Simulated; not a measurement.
Species: Po4+. Configuration: [Hg].

Calculated with a radial shooting solver on a logarithmic mesh with Libxc functionals: scalar-relativistic Kohn-Sham, r2SCAN, spin-polarised, spherical densities, finite nucleus; meta-GGA in the generalised Kohn-Sham scheme; Fermi nuclear charge, rms radius 5.5628 fm.

Energy parts (hartree):
| part | energy |
|---|---|
| total | -22184.8995 |
| kinetic | 25236.4183 |
| electron-nucleus | -55385.2949 |
| Hartree | 8366.1487 |
| exchange-correlation | -402.1717 |

Orbitals (lengths in bohr, moments of r in powers of bohr; r(90%) holds 90 % of the orbital's charge):
| orbital | occ. | eigenvalue (hartree) | <1/r> | r(90%) |
|---|---|---|---|---|
| 1s | 2 | -3431.087 | 105.2 | 0.0285 |
| 2s | 2 | -621.6675 | 24.75 | 0.102 |
| 2p | 6 | -530.5641 | 21.54 | 0.0975 |
| 3s | 2 | -152.4831 | 9.177 | 0.247 |
| 3p | 6 | -126.4385 | 8.250 | 0.256 |
| 3d | 10 | -100.5906 | 7.716 | 0.240 |
| 4s | 2 | -36.89269 | 3.956 | 0.529 |
| 4p | 6 | -28.32540 | 3.548 | 0.571 |
| 4d | 10 | -18.59704 | 3.193 | 0.615 |
| 4f | 14 | -7.93794 | 2.813 | 0.676 |
| 5s | 2 | -7.92755 | 1.685 | 1.15 |
| 5p | 6 | -5.49097 | 1.451 | 1.32 |
| 5d | 10 | -2.73281 | 1.133 | 1.71 |
| 6s | 2 | -1.98320 | 0.6894 | 2.66 |

The highest occupied level is 6s at -53.966 eV. The density falls to 0.001 e/bohr^3 at r = 3.27 bohr. For comparison, the ionisation energy in NIST's Atomic Spectra Database is 57 eV (theoretical). In exact Kohn-Sham theory the highest level is minus the ionisation energy, but local and semilocal functionals leave it too shallow, through self-interaction and a potential that decays too fast; potentials with the right tail come closer. The electron density at the nucleus is 3.487e+06 e/bohr^3 (large components only). Summed over all electrons, <r^2> = 37.31 bohr^2, which gives a Langevin (diamagnetic) susceptibility term of -29.5 x 10^-6 cm^3/mol.

Beside tabulated values, note that scalar-relativistic runs lack spin-orbit coupling.

The run behind this took 0.27 s on one thread (processor not recorded).
